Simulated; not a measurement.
Results of a calculation; reference values are marked as such.
All-electron atom: Es LVI in [Kr] 4d8.

Code: a radial shooting solver on a logarithmic mesh with Libxc functionals. Model: scalar-relativistic Kohn-Sham, PBE, spin-unpolarised, spherical densities, point nucleus.

Energy parts (hartree):
| part | energy |
|---|---|
| total | -31593.9985 |
| kinetic | 39075.6355 |
| electron-nucleus | -76509.2452 |
| Hartree | 6258.4751 |
| exchange-correlation | -418.8639 |

Orbitals (lengths in bohr, moments of r in powers of bohr):
| orbital | occ. | eigenvalue (hartree) | <1/r> |
|---|---|---|---|
| 1s | 2 | -5228.636 | 142.0 |
| 2s | 2 | -1092.171 | 33.46 |
| 2p | 6 | -900.3942 | 26.56 |
| 3s | 2 | -358.9656 | 12.32 |
| 3p | 6 | -306.3121 | 10.43 |
| 3d | 10 | -267.0222 | 9.574 |
| 4s | 2 | -161.3212 | 5.796 |
| 4p | 6 | -142.4908 | 5.084 |
| 4d | 8 | -126.9534 | 4.696 |
| 5s | 0 | -90.68583 | 3.259 |
| 5p | 0 | -82.36672 | 2.940 |

The highest occupied level is 4d at -3454.6 eV. For comparison, the ionisation energy in NIST's Atomic Spectra Database is 3449 eV (theoretical). In exact Kohn-Sham theory the highest level is minus the ionisation energy, but local and semilocal functionals leave it too shallow, through self-interaction and a potential that decays too fast; potentials with the right tail come closer. The density falls to 0.001 e/bohr^3 at r = 0.81 bohr.

Beside tabulated values, note that spin-unpolarised runs miss the spin-polarisation part of the exchange energy of open shells, and scalar-relativistic runs lack spin-orbit coupling.

The calculation behind this took 0.12 s of wall time on one thread (processor not recorded).
